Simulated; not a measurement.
Question: The lawrencium ion Lr5+ is in [Rn] 5f(5/2: 6, 7/2: 6). Method: Dirac Kohn-Sham, BLYP, spin-unpolarised, spherical densities, finite nucleus; Fermi nuclear charge, rms radius of each element as measured or else 0.836 A^(1/3) + 0.57 fm; computed with a radial shooting solver on a logarithmic mesh with Libxc functionals. Sub-shells are occupied by j as written (lower j first in brackets). One electron is removed from 5f7/2, 6p3/2, 6p1/2, 5f5/2 in turn, with full relaxation. Which removal costs least, and what does each cost?

Answer: 5f7/2 81.550 eV; 5f5/2 84.608 eV; 6p3/2 88.808 eV; 6p1/2 110.99 eV. The 5f7/2 electron leaves first.

Run times: 5 timed runs behind this took 0.25 to 0.27 s of wall time each (median 0.26 s), on one thread (processor not recorded).
